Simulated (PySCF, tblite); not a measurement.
C₃H₃ClN₂S.
Atom-mapped SMILES: `[CH3:1][c:2]1[n:3][s:4][c:5]([Cl:6])[n:7]1` (hydrogens: H8, H9, H10 on C1)

Computed with GFN2-xTB (tblite), gas phase: Langevin dynamics at 300 K from the optimised GFN2-xTB geometry, time step 0.5 fs, friction 0.01 fs⁻¹, 2000 steps. Over the second half of the run the saved frames average 277 K.

Frame at 250 fs, instantaneous temperature 265 K:
```
atom  x, y, z in Å
C1     -1.718    0.074   -0.703
C2     -0.342   -0.326   -0.321
N3      0.049   -1.556   -0.120
S4      1.649   -1.645    0.185
C5      1.776    0.141   -0.013
Cl6     3.181    1.060    0.133
N7      0.623    0.572   -0.276
H8     -2.150   -0.881   -1.074
H9     -1.695    0.811   -1.519
H10    -2.266    0.408    0.177
```

Frame at 425 fs, instantaneous temperature 198 K:
```
atom  x, y, z in Å
C1     -1.663   -0.031   -0.813
C2     -0.310   -0.441   -0.450
N3     -0.036   -1.672   -0.136
S4      1.536   -1.817    0.382
C5      1.754   -0.138   -0.051
Cl6     3.227    0.671   -0.223
N7      0.671    0.501   -0.333
H8     -2.391   -0.311    0.000
H9     -2.040   -0.575   -1.715
H10    -1.768    1.062   -0.939
```

Frame at 625 fs, instantaneous temperature 294 K:
```
atom  x, y, z in Å
C1     -1.730   -0.207   -0.687
C2     -0.390   -0.626   -0.191
N3     -0.027   -1.810    0.258
S4      1.527   -1.885    0.647
C5      1.790   -0.286    0.097
Cl6     3.363    0.637    0.062
N7      0.648    0.306   -0.195
H8     -2.391   -1.044   -0.866
H9     -1.618    0.368   -1.668
H10    -2.115    0.527   -0.001
```

Frame at 800 fs, instantaneous temperature 247 K:
```
atom  x, y, z in Å
C1     -1.823   -0.247   -0.454
C2     -0.391   -0.431    0.025
N3      0.074   -1.609    0.349
S4      1.637   -1.441    0.842
C5      1.568    0.327    0.366
Cl6     2.972    1.243    0.463
N7      0.433    0.675   -0.103
H8     -2.000   -1.108   -1.099
H9     -1.925    0.765   -0.901
H10    -2.522   -0.271    0.397
```

Frame at 1000 fs, instantaneous temperature 275 K:
```
atom  x, y, z in Å
C1     -2.070    0.298   -0.562
C2     -0.723    0.042   -0.030
N3     -0.337   -1.250    0.126
S4      1.202   -1.339    0.667
C5      1.240    0.428    0.670
Cl6     2.781    1.152    1.020
N7      0.117    0.971    0.328
H8     -2.075    0.466   -1.674
H9     -2.460    1.169   -0.115
H10    -2.646   -0.612   -0.356
```

Task: What do single points at PBE0/pcSseg-1 (PySCF, gas phase) give on these frames?

Result: 
```
t (fs)  GFN2-xTB E above start (eV)  DFT E above lowest frame (eV)  HOMO (eV)  LUMO (eV)  dipole (D)
   250                         0.21                           0.00      -7.70      -1.54        0.31
   425                         0.29                           0.01      -7.76      -1.71        0.25
   625                         0.45                           0.15      -7.97      -1.58        0.79
   800                         0.30                           0.03      -7.60      -1.68        0.32
  1000                         0.30                           0.08      -7.57      -1.83        0.19
```

Both levels order the frames alike by energy; measured from each level's lowest frame they differ by 0.09 eV at most. The HOMO–LUMO gap runs from 5.74 to 6.39 eV. These are instantaneous structures, not minima.

Task: And the isotropic GIAO shieldings (ppm) from the same runs?

Result: 
```json
{"atom": "C1", "250 fs": "163.4", "425 fs": "164.3", "625 fs": "163.8", "800 fs": "159.1", "1000 fs": "164.7", "mean": "163.1", "range": "5.6"}
{"atom": "C2", "250 fs": "20.4", "425 fs": "12.8", "625 fs": "8.1", "800 fs": "7.7", "1000 fs": "8.8", "mean": "11.6", "range": "12.7"}
{"atom": "N3", "250 fs": "-65.6", "425 fs": "-52.0", "625 fs": "-46.9", "800 fs": "-50.6", "1000 fs": "-83.2", "mean": "-59.7", "range": "36.3"}
{"atom": "S4", "250 fs": "21.4", "425 fs": "58.9", "625 fs": "105.0", "800 fs": "-32.8", "1000 fs": "34.7", "mean": "37.4", "range": "137.8"}
{"atom": "C5", "250 fs": "1.2", "425 fs": "-3.2", "625 fs": "-8.1", "800 fs": "-12.9", "1000 fs": "-9.0", "mean": "-6.4", "range": "14.1"}
{"atom": "Cl6", "250 fs": "669.4", "425 fs": "644.0", "625 fs": "573.2", "800 fs": "658.7", "1000 fs": "613.5", "mean": "631.8", "range": "96.2"}
{"atom": "N7", "250 fs": "-61.0", "425 fs": "-79.7", "625 fs": "-110.3", "800 fs": "-66.3", "1000 fs": "-42.6", "mean": "-72.0", "range": "67.7"}
{"atom": "H8", "250 fs": "28.1", "425 fs": "27.9", "625 fs": "29.0", "800 fs": "28.4", "1000 fs": "28.2", "mean": "28.3", "range": "1.1"}
{"atom": "H9", "250 fs": "28.4", "425 fs": "28.2", "625 fs": "27.4", "800 fs": "27.9", "1000 fs": "29.5", "mean": "28.3", "range": "2.1"}
{"atom": "H10", "250 fs": "28.7", "425 fs": "28.4", "625 fs": "28.7", "800 fs": "28.7", "1000 fs": "28.1", "mean": "28.5", "range": "0.6"}
```

What follows is the cost of the whole dynamics run. Hardware: Arm Neoverse V2, one thread, on a shared host. Cost: 9.1 s wall, 0.18 GiB resident at most.
